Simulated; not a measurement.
Reactions of `C=CC(N)[SeH]`.

Gas-phase electronic energies from the program, PBE0-D4/def2-TZVP geometries. CCSD(T)/CBS is the MP2 limit (def2-TZVPP, def2-QZVPP) plus CCSD(T) − MP2 in def2-TZVPP, frozen cores. This one scheme is used for every species. Functionals use def2-TZVPP. For Se outer-core shells are correlated without core-valence functions, which leaves a few kJ/mol of doubt a bond. Scalar relativity is left out up to krypton. One conformer a species, not always the lowest.

| reaction | CCSD/CBS(def2) (kJ/mol) | B2PLYP (kJ/mol) | CCSD(T)/CBS(def2) (kJ/mol) |
| --- | --- | --- | --- |
| `C=CC(N)[SeH]` + `CO[SiH](Cl)Cl` → `CO[Si](Cl)(Cl)[SeH]` + `C=CCN` | -86 | -80 | -84 |
| `C=CC(N)[SeH]` + `CBO` → `C=COBC` + `NC[SeH]` | 61 | 56 | 63 |
| `C=CC(N)[SeH]` + PH₃ → `P[SeH]` + `C=CCN` | -46 | -45 | -43 |
| `C=CC(N)[SeH]` + `[Cl][AlH][Cl]` → `[Cl][Al]([Cl])[SeH]` + `C=CCN` | -151 | -146 | -147 |
| `C=CC(N)[SeH]` + `C=O` → `O=C[SeH]` + `C=CCN` | -24 | -36 | -25 |
| `C=CC(N)[SeH]` + `[SiH3]CS` → `SC[SiH2][SeH]` + `C=CCN` | -93 | -87 | -90 |
| `C=CC(N)[SeH]` + `N[SiH2][SiH3]` → `N[SiH2][SiH2][SeH]` + `C=CCN` | -98 | -92 | -95 |
| `C=CC(N)[SeH]` + `COCO` → `C=COCOC` + `NC[SeH]` | 41 | 33 | 42 |

Largest T1 diagnostic: 0.015, for `C=O`.

Wall times of runs on species here: PBE0-D4/def2-TZVP vibrational analysis (12 runs), 4 s to 3.1 min each. They ran on 2 to 4 threads of various Arm Neoverse and Intel Xeon processors (where recorded). Some shared hosts; development build.
